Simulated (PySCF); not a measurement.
**Structure revision by computed shifts**

A compound C₈H₁₀ gives the data below (simulated from a calculation) and was assigned the structure `C1=CCC(C2CC2)=C1`.

$^{13}$C{$^{1}$H} NMR (computed): δ 148.7 (CH), 143.3 (CH), 138.1 (CH), 135.2 (CH), 47.0 (C), 26.7 (CH), 23.8 (CH2), 20.4 (CH3).

$^{1}$H NMR (300 MHz, computed): δ 6.77 (m, 1H), 6.65 (m, 1H), 6.45 (d, 1H), 6.30 (d, 1H), 2.02 (m, 1H), 1.72 (m, 1H), 1.43 (m, 1H), 1.38 (d, 3H).

Non-relativistic, equivalent nuclei averaged, isolated molecule, single conformer. GIAO PBE0/pcSseg-1 shieldings; coordinates at the GFN2-xTB level; PySCF.

δ = σ(ref) − σ, references computed at the same level: $^{1}$H, $^{13}$C against TMS.

Q: Compare with the shifts computed for the proposed structure, pairing carbons in order of shift.

A: Mapped SMILES: `[CH:1]1=[CH:2][CH2:3][C:4]([CH:5]2[CH2:6][CH2:7]2)=[CH:8]1`. Hydrogens are named by the atom that carries them.

```json
{"atom": "C4", "computed for proposal": "164.5", "given list": "148.7", "difference": "+15.8"}
{"atom": "C1", "computed for proposal": "140.6", "given list": "143.3", "difference": "-2.7"}
{"atom": "C2", "computed for proposal": "135.9", "given list": "138.1", "difference": "-2.2"}
{"atom": "C8", "computed for proposal": "125.0", "given list": "135.2", "difference": "-10.2"}
{"atom": "C3", "computed for proposal": "49.5", "given list": "47.0", "difference": "+2.5"}
{"atom": "C6", "computed for proposal": "17.2", "given list": "26.7", "difference": "-9.5"}
{"atom": "C7", "computed for proposal": "17.2", "given list": "23.8", "difference": "-6.6"}
{"atom": "C5", "computed for proposal": "14.3", "given list": "20.4", "difference": "-6.1"}
```

The rms difference is 8.3 ppm and the largest +15.8 ppm at C4 (fully substituted alkene carbon). The proposal also would give 7 carbon signals, not 8. The carbon types in order of shift don't match either: C, CH, CH, CH, CH2, CH2, CH2, CH for the proposal against CH, CH, CH, CH, C, CH, CH2, CH3 in the data. The proposal doesn't fit.

Q: Which isomer fits?

A: 1-methylspiro(2.4)hepta-4,6-diene (SMILES C12([C@@H](C)C1)C=CC=C2).

Carbon types of the structure: 1 × C, 5 × CH, 1 × CH2, 1 × CH3, which accounts for all hydrogens. δC 148.7, 143.3, 138.1, 135.2: alkene CH; as expected for a trigonal carbon in a double bond. δC 20.4: methyl carbon; a saturated carbon with 1 carbon neighbour and no heteroatom attached. δH 6.77, 6.65, 6.45, 6.30: hydrogen on an alkene CH; attached to an sp2 carbon and in the plane of the double bond. δH 1.38: hydrogen on a methyl carbon; far from electronegative atoms and π systems.

This is the structure that produced the data.

Shifts are as computed. Against solution values, carbons near 30 ppm lie about +3 ppm off and those near 130 ppm about +5 ppm. Of 1211 compounds with measured shifts, 218 miss one by over three times the rms of a fit or turn the order of signals round; such compounds aren't used in these exercises. Multiplicities follow the n + 1 count of equivalent neighbours, as no J values were calculated; m marks all less simple cases, F and P coupling included.

Of two timed runs behind this (PBE0/pcSseg-1 NMR shielding; inputs of 18 atoms), the shorter took 24 s of wall time and the longer 42 s, on one thread of Intel Xeon Platinum 8488C (where recorded). Some hosts were shared, so the times are rough.
